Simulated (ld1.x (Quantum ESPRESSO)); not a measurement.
# Building the TM potential for At (PBE, scalar-relativistic).

At, norm-conserving Troullier–Martins (Kleinman–Bylander form), made with ld1.x (Quantum ESPRESSO) 7.5 (PBE, scalar-relativistic). Core [Xe] 4f14, reference 5d10 6s2 6p5. Waves: 6p (bound): rc 1.80 bohr; 5d (bound): rc 1.60 bohr; 6s (bound): rc 1.80 bohr. Local part: the s channel. Core correction: none.

Results:

```json
{"Cutoffs needed": "70 Ry and 110 Ry (the cutoffs (Ry, on a coarse ladder) from which the occupation-weighted sum of valence levels, in a spherical-Bessel basis at the reference potential, stays within 10 and 1 mRy of its value at 400 Ry)", "Ghost test": "no extra level below or beside the all-electron valence levels (p, d, s, f tested) (spherical-Bessel basis up to 400 Ry, 20 bohr box)", "Largest excitation error": "-153 meV (all-electron minus pseudo) for 5d9 6s2 6p5, out of 7 test configurations"}
```

Generation and tests took about 2 s on one core of a shared server CPU.
